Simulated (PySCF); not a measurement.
**A ladder of Hamiltonians for Lv¹¹²⁺ (livermorium, charge +112)**

Occupied: 1s1/2, 2s1/2. Hartree-Fock calculated with PySCF 2.14 in an even-tempered Gaussian basis (17 s from 47 bohr⁻², ratio 2.3; 16 p from 56 bohr⁻², ratio 2.3), Gaussian nucleus throughout. NR is non-relativistic, sf-X2C the spin-free one-electron X2C Hamiltonian, X2C adds the bare one-electron spin-orbit term, X2C-SNSO screens it by Boettger's factors, DC is four-component Dirac-Coulomb, and the Gaunt and Breit terms are added at first order (total energies over the DC spinors, levels after relaxing the spinors in that mean field). QED terms are absent. Levels marked empty are virtual spinors of this ion.

| Hamiltonian | E (hartree) |
| --- | --- |
| NR | -16635.0290 |
| sf-X2C | -21687.9111 |
| X2C | -21687.9111 |
| X2C-SNSO | -21687.9111 |
| DC | -21714.2001 |
| DC+Gaunt | -21677.8803 |
| DC+Breit | -21678.8297 |

```csv
level (eV),NR,sf-X2C,X2C,X2C-SNSO,DC,DC+Gaunt,DC+Breit
1s1/2,-179827.8,-230698.1,-230698.1,-230698.1,-231300.2,-230444.5,-230456.9
2s1/2,-44046.3,-60262.2,-60262.2,-60262.2,-60366.4,-60243.3,-60256.1
2p1/2 (empty),-43383.6,-48137.9,-59586.0,-59250.0,-59431.0,-59217.3,-59236.1
2p3/2 (empty),-43383.6,-48137.9,-45158.9,-45203.1,-45219.9,-45137.3,-45158.2
3s1/2 (empty),-19230.4,-24568.4,-24568.4,-24568.4,-24596.4,-24564.0,-24569.2
```

**Question.** How large are the two-electron picture-change error of X2C and the Breit correction in the total energy?

**Answer.** X2C-1e lies 26.2890 hartree above Dirac-Coulomb; Gaunt adds 36.3198 and the full Breit term 35.3704 hartree.

```
interval (eV)    X2C  X2C-SNSO     DC  DC+Gaunt  DC+Breit
2p3/2 − 2p1/2  14430     14050  14210     14080     14080
```

Weight of the small component: 1s1/2 0.227, 2s1/2 0.0590, 2p1/2 0.0593, 2p3/2 0.0449, 3s1/2 0.0240.

The whole ladder took 89 s of wall time on 1 thread of AMD EPYC 7R43 64-Core Processor (shared host), launched as `OMP_NUM_THREADS=1 python relrun3.py TASK.json OUT` (a driver that calls PySCF for each Hamiltonian).

Dirac-Coulomb iterations, started from the X2C spinors:

```
with_ssss True, with_gaunt False, with_breit False
light speed = 137.03599967994
init E= -21129.9858232193
cycle= 1 E= -21714.1991482275  delta_E= -584  |g|= 11.7  |ddm|= 0.211
cycle= 2 E= -21714.2000991674  delta_E= -0.000951  |g|= 0.0209  |ddm|= 0.00159
cycle= 3 E= -21714.200099181  delta_E= -1.36e-08  |g|= 5.48e-05  |ddm|= 9.4e-06
```
